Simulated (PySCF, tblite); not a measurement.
Compound: CH7F2PSi2.
Cartesian coordinates in Å at the GFN2-xTB level; atoms count from 1:
```xyz
13
CH7F2PSi2 angstrom
C     -1.368   -1.353   -0.307
Si    -1.267    0.517    0.014
Si     0.945    1.199   -0.173
F      1.097    2.606    0.600
F      1.216    1.728   -1.672
P      2.789    0.037    0.358
H     -2.386   -1.711   -0.187
H     -0.743   -1.918    0.380
H     -1.053   -1.602   -1.317
H     -1.771    0.800    1.367
H     -2.135    1.216   -0.943
H      2.378   -1.116   -0.296
H      2.294   -0.403    1.577
```

Method: wB97X-D/def2-SVPD in PySCF (dipole) on a GFN2-xTB geometry, gas phase.

Masses are those of the commonest isotopes; rigid-rotor values at the optimised geometry. The values belong to one conformer with, in the numbering `[CH3:1][SiH2:2][Si:3]([F:4])([F:5])[PH2:6]`, C1–Si2–Si3–F4 -160°, Si2–Si3–P6–H 47° and -46°.

Question: What are A, B and C (cm⁻¹)?

Answer: Ia = 236.44, Ib = 424.64, Ic = 526.26 u·Å²; 505379 MHz·u·Å²/I gives 2137, 1190 and 960.3 MHz, that is A = 0.07130, B = 0.03970, C = 0.03203 cm⁻¹.

Question: What kind of rotor is it?

Answer: An asymmetric top. Ray's parameter κ = (2B − A − C)/(A − C) = -0.610; −1 is the prolate and +1 the oblate limit.

Question: Is it planar, by Δ = Ic − Ia − Ib?

Answer: Not planar: Δ = Ic − Ia − Ib = -134.82 u·Å². For a rigid frame Δ = −2 Σ m c², so Σ m c² = 67.41 u·Å² lies off the ab plane: 7.26 from hydrogen and 60.15 from heavier atoms. The atom farthest from that plane is 1.72 Å away.

Question: List the rotational levels J(Ka,Kc) to J = 3 (cm⁻¹).

Answer: Above 0(0,0):
J = 1: 1(0,1) 0.0717, 1(1,1) 0.1033, 1(1,0) 0.1110
J = 2: 2(0,2) 0.2140, 2(1,2) 0.2391, 2(1,1) 0.2621, 2(2,1) 0.3569, 2(2,0) 0.3582
J = 3: 3(0,3) 0.4244, 3(1,3) 0.4421, 3(1,2) 0.4880, 3(2,2) 0.5721, 3(2,1) 0.5781, 3(3,1) 0.7500, 3(3,0) 0.7501

Question: Which types of transition are allowed, and where do some lines up to J = 5 fall?

Answer: The dipole components are |μa| = 2.30 D, |μb| = 2.76 D, |μc| = 0.47 D. The squared components, which scale the intensities, stand as 0.70 : 1.00 : 0.03 (a : b : c). Some lines, for components of 0.1 D or more:

| type | branch | J(Ka,Kc) | MHz | lower level (cm⁻¹) |
| --- | --- | --- | --- | --- |
| a | Q | 5(2,3) ← 5(2,4) | 1057 | 1.214 |
| b | Q | 2(1,1) ← 2(0,2) | 1444 | 0.214 |
| b | R | 5(3,2) ← 4(4,1) | 3567 | 1.285 |
| b | Q | 5(4,1) ← 5(3,2) | 7270 | 1.404 |
| a | R | 4(1,3) ← 3(1,2) | 8975 | 0.488 |
| c | Q | 5(5,1) ← 5(4,1) | 9481 | 1.647 |
| a | R | 5(2,4) ← 4(2,3) | 10670 | 0.858 |
| a | R | 5(2,3) ← 4(2,2) | 11226 | 0.875 |
| c | R | 4(2,2) ← 3(1,2) | 11598 | 0.488 |
| b | R | 4(3,2) ← 3(2,1) | 13820 | 0.578 |
| c | R | 4(4,0) ← 3(3,0) | 16041 | 0.750 |
| c | R | 4(4,1) ← 3(3,1) | 16045 | 0.750 |
| b | R | 5(2,3) ← 4(1,4) | 16120 | 0.712 |

Question: Estimate the classical rotational partition function at 50 K, 298.15 K and 500 K.

Answer: Point group C1, symmetry number σ = 1; q = (√π/σ)·√((kT/h)³/(ABC)), k/h = 20836.6 MHz/K: 38100 at 50 K, 555000 at 298.15 K, 1210000 at 500 K.

Its lowest GFN2-xTB frequency is 8 cm⁻¹, too small to tell a flat minimum from a shallow saddle. These are rigid-rotor constants of the computed structure; measured ground-state constants (B0) also hold zero-point vibration. A rigid rotor knows nothing of internal rotation, which can split or shift real lines.

Wall time with 13 atoms in the input: TDDFT wB97X-D/def2-SVPD in PySCF, 33 s, on one thread of Arm Neoverse V2. The hosts were shared with other jobs.
